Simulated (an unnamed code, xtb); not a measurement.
PBE against CCSD(T) for AsH4, multiplicity 2. Each level is taken at its own relaxed geometries (xtb for GFN1-xTB, GFN2-xTB; the unnamed code for the rest; where no basis is named, def2-TZVP; correlated levels with the program's default frozen cores; DFT functionals carry a dispersion term only where D3 is named; B3LYP without a tag has the VWN-RPA local term).

The structure compared is the lowest at CCSD(T) among those that both levels reach and that pass the checks made (modes over 15 cm⁻¹, clear bonding, no singlet with degenerate open orbitals and, where defined, T1 under 0.022 for singlets or 0.03 for open shells and <S²> within 0.1 of the pure value). Its geometry at CCSD(T):

```xyz
5

As     0.0000     0.0000     0.3624
H      1.6476     0.0000     0.4584
H      0.0000     1.1284    -0.6395
H     -1.6476     0.0000     0.4584
H      0.0000    -1.1284    -0.6395
```
Charge 0, spin multiplicity 2.

| quantity | GFN1-xTB | GFN2-xTB | B3LYP/6-31G* | HF | LDA/6-31G* | PBE | CCSD(T) | PBE − CCSD(T) |
|---|---|---|---|---|---|---|---|---|
| D4h saddle (square planar; mode on H atoms) above the C2v minimum (kcal/mol) | - | - | 42.2 | - | - | 41.1 | 39.9 | +1.2 |
| C4v saddle (four-coordinate with largest angles of 121° and 121°; mode on H atoms) above the C2v minimum (kcal/mol) | - | - | 20.8 | - | 17.6 | 19.0 | 23.1 | -4.1 |
| shortest As–H bond (Å) | 1.470 | 1.480 | 1.521 | 1.501 | 1.526 | 1.524 | 1.509 | +0.015 |
| longest As–H bond (Å) | 1.648 | 1.686 | 1.675 | 1.649 | 1.676 | 1.673 | 1.650 | +0.023 |
| highest mode (cm⁻¹) | 2207 | 2083 | 2252 | 2382 | 2220 | 2198 | 2302 | -104 |
| harmonic zero-point energy (kcal/mol) | 16.33 | 14.69 | 16.22 | 17.11 | 16.00 | 15.82 | 16.71 | -0.89 |

A dash: that level gave no like point that passes the checks.

Energy differences are electronic, without zero-point terms. The ab initio and DFT runs are unrestricted. Only some starts were tried; other isomers or loose complexes may lie lower. Modes are matched by rank, not by symmetry. 

CCSD(T) is a level with limits of its own, so these are differences from it and not errors. Atoms up to krypton are treated without relativity. Differences are taken before rounding.
Like structures have the same bonds, angles within 12° and torsions within 30°; open shells and d-metal species must also agree within 0.045 Å and 12 % in the top mode, and such a diatomic may not be both longer by over 0.015 Å and stiffer by over 3 % at one level, to screen out the grossest mismatches of electronic state.
GFN1-xTB, GFN2-xTB: This xTB method has no spin polarisation; the multiplicity only sets the occupations.
Bonds are judged by distance (1.2 times the sum of covalent radii, 1.32 for bridging hydrogen, 1.5 where pieces are held stiffly; atoms across a flat four-ring of two O, N, S or halogen bridges, and doubly bridged s-block atoms, are not joined).
